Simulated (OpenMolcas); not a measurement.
Run times for CH2ClNSi (SMILES N#C[SiH2]Cl)

CH2ClNSi: 6 atoms, total charge 0, spin state singlet. SMILES: `N#C[SiH2]Cl`. The coordinates come from a PBE0-D4/def2-TZVP relaxation.

```xyz
6

N     0.7184   -2.1817    0.8714
C     0.4115   -1.1475    0.4684
Si   -0.0524    0.5213   -0.1672
Cl   -1.8908    0.3884   -1.0283
H     0.9519    0.9125   -1.1739
H    -0.0967    1.4430    0.9832
```

Program: OpenMolcas 26.06. Hardware: 1 thread of Intel Xeon Platinum 8259CL at 2.50GHz (Skylake/Cascade Lake), shared host, so times are rough. Two-electron integrals are exact unless an approximation is named.

Estimate their order by wall time, quickest first.
A. gradient at HF/STO-3G
B. gradient at PBE0/def2-SVPD, grid UltraFine
C. energy at MP2/def2-SVPD, 12 core orbitals frozen

A (2.9 s), C (19 s), B (50 s).
